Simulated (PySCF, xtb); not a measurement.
C2H5BClN, SMILES C=CB(N)Cl. One conformer was computed; it need not be the lowest.

Harmonic wavenumbers (cm⁻¹) from GFN2-xTB (xtb) at its own minimum, in rising order: 40, 192, 289, 314, 385, 518, 586, 607, 628, 793, 924, 1020, 1024, 1040, 1295, 1353, 1422, 1516, 1662, 3042, 3083, 3100, 3494, 3535.

**Question.** What does PBE-D3(BJ)/def2-SVP (PySCF) give at its own minimum? (Estimate from the structure and the level; the computed values follow.)

**Answer.** 78, 196, 291, 334, 433, 487, 573, 637, 656, 807, 938, 993, 1014, 1077, 1253, 1335, 1396, 1538, 1636, 3048, 3078, 3139, 3516, 3625. Paired by order, the mean absolute difference is 26 cm⁻¹ and the zero-point energies are 45.5 and 45.9 kcal/mol.
